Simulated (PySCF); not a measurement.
**Levels of Cf⁹⁵⁺ from EOM-EA-GCCSD**

Reference: closed-shell Cf⁹⁶⁺, 1s2; one electron is added. Calculated with PySCF 2.14, two-component X2C-1e with screened spin-orbit coupling, an uncontracted even-tempered set (15 s from 46 bohr⁻², ratio 2.6; 13 p from 60 bohr⁻², ratio 2.6; 6 d from 62 bohr⁻², ratio 2.8; 3 f from 2600 bohr⁻², ratio 2.8); frozen nothing; the 24 highest virtual spinors dropped; of the others 56 kept and the rest restored at second order. No Breit or QED terms. Binding energies in eV.

```csv
level,Koopmans
2s1/2,38515.7
2p1/2,38233.0
2p3/2,32425.2
```

**Question.** How does correlation move these levels?

**Answer.** 2s1/2: second order 38516.1, EOM-CCSD 38516.1; 2p1/2: second order 38233.7, EOM-CCSD 38233.7; 2p3/2: second order 32425.6, EOM-CCSD 32425.6.

For comparison, the ionisation energy of Cf⁹⁵⁺ is 38443.5 ± 1 eV (theoretical estimate listed by NIST; NIST Atomic Spectra Database, ionization energies).

Only part of the computed levels is shown.
